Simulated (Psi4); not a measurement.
Someone meant to run Psi4 1.11 with M06-L/3-21G on C3H9In, charge -1, doublet, geometry from GFN2-xTB (such geometries of metal compounds can be far from the true shape) (a state made from the parent by changing its charge; the spin is typed, not shown lowest) (all electrons, no relativity) (a gas-phase anion, which may not be bound at this level).

The Psi4 input:
```
memory 2 GB

molecule mol {
2 -1
  In    0.228952   -0.168076   -0.263510
  C    -1.809265   -1.275793    0.168211
  H    -2.459644   -1.350565   -0.709337
  H    -2.339481   -0.683076    0.919926
  H    -1.686030   -2.285571    0.572841
  C    -0.482777    2.024802   -0.758903
  H     0.337781    2.743988   -0.848484
  H    -1.112623    2.347803    0.075698
  H    -1.084038    2.096708   -1.670979
  C     1.164694    0.078097    1.888590
  H     2.060551    0.707246    1.905510
  H     1.420745   -0.871217    2.370051
  H     0.408171    0.567788    2.509391
}

set basis 3-21g
set reference uks
set scf_type pk

energy('m06-l')
print_variables()
```

What the program printed (banner, timings and long lists left out):

```
Traceback (most recent call last):
  File "psi4", line 375, in <module>
  File "<string>", line 15, in <module>
  File "site-packages/psi4/driver/molutil.py", line 285, in geometry
  File "site-packages/qcelemental/molparse/from_string.py", line 263, in from_string
  File "site-packages/qcelemental/molparse/from_string.py", line 237, in from_string
  File "site-packages/qcelemental/molparse/from_string.py", line 218, in parse_as_psi4_ish

qcelemental.exceptions.MoleculeFormatError: Unprocessable Molecule remnants under [psi4, xyz, xyz+, psi4+]:
2 -1

Printing out the relevant lines from the Psithon --> Python processed input file:
    from psi4.driver.wrapper_database import database, db, DB_RGT, DB_RXN
    from psi4.driver.wrapper_autofrag import auto_fragments
    psi4_io = core.IOManager.shared_object()
    core.set_memory_bytes(2000000000)

--> mol = geometry("""
    2 -1
      In    0.228952   -0.168076   -0.263510
      C    -1.809265   -1.275793    0.168211
      H    -2.459644   -1.350565   -0.709337
      H    -2.339481   -0.683076    0.919926

!------------------------------------------------------------------!
!                                                                  !
!  Unprocessable Molecule remnants under [psi4, xyz, xyz+, psi4+]: !
! 2 -1                                                             !
!                                                                  !
!------------------------------------------------------------------!
```

Task: Diagnose this run.

Result: Charge and multiplicity are swapped. The program stops before any SCF cycle: `qcelemental.exceptions.MoleculeFormatError: Unprocessable Molecule remnants under [psi4, xyz, xyz+, psi4+]:`. Mend: -1 2.
```diff
 molecule mol {
-2 -1
+-1 2
```
The mended run converges to -5836.49310 Eh.
